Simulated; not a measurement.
Relaxed structures of CH$_{4}$BNS, closed shell (PBE0-D4/def2-TZVP; forces vanish, vibrations not checked; lower isomers may exist, and structures with a doubtful reference or unclear bonds are left out; Å). Basis: def2-TZVPP; cores frozen in the correlated methods.

Task: Rank them by CCSD(T) energy, lowest first, and give each one's height above the lowest. Links in brackets join atoms within 1.22 times the sum of their covalent radii (1.1 for two metals). (Judge from chemistry; the value comes from the calculation.)
A.
CH₄BNS ([BH][NH][CH][SH])
```
8
angstrom
B 0.5348 1.5999 -0.0043
N 0.0477 0.3669 0.3914
C -0.7551 -0.6218 -0.0331
S -0.8169 -2.1086 0.8310
H 0.1959 2.6874 0.3344
H 0.5734 0.0775 1.2253
H -1.2933 -0.4717 -0.9568
H 0.0318 -2.8812 0.1022
```
B.
CH₄BNS ([BH2][C][NH][SH])
```
8
angstrom
B 0.7816 1.3955 -0.1020
N -0.9559 -0.6151 -0.1791
C -0.1784 0.3637 -0.1666
S -0.6198 -2.2784 0.3981
H 0.8161 2.0881 0.8726
H 1.5053 1.5664 -1.0388
H -1.9071 -0.5713 -0.5335
H 0.6266 -1.9551 0.7759
```
C.
CH₄BNS ([BH2][N][SH][CH])
```
8
angstrom
B 0.6911 1.3894 -0.0089
N -0.6333 0.8978 0.0198
C -0.4445 -2.0916 0.0559
S -0.9540 -0.6202 -0.1205
H 0.8441 2.5553 0.2109
H 1.6333 0.6834 -0.2569
H -2.2572 -0.6618 -0.4210
H 0.6069 -2.1809 0.3420
```
D.
CH₄BNS ([BH2][N][CH][SH])
```
8
angstrom
B 0.7467 1.3723 -0.1075
N -0.1477 0.3529 -0.1511
C -0.9344 -0.6020 -0.1736
S -0.6159 -2.2369 0.3933
H 0.7816 2.0722 0.8642
H 1.4742 1.5457 -1.0434
H -1.9504 -0.5095 -0.5674
H 0.6459 -1.9947 0.7854
```

Result: The calculation gives: D (0.00 kcal/mol), B (56.49 kcal/mol), A (73.84 kcal/mol), C (99.67 kcal/mol). Heights count from the lowest.

No T1 diagnostic of these runs exceeds 0.026. The T1 diagnostic is large here, which may signal multireference character or strong orbital relaxation, so CCSD(T) is less sure. The restricted Hartree–Fock reference is unstable towards an unrestricted one at one or more of these structures.

For scale, one of the runs: CCSD(T)/def2-TZVPP, 191 basis functions, launched by `dft run in.yaml --threads 2 --pin off --events-out ev --progress --plain --max-ram 4352MiB`. The run took 69 s on 2 CPU threads of an Intel Xeon Platinum 8259CL (shared host), with 2.1 GiB of host memory at its peak.
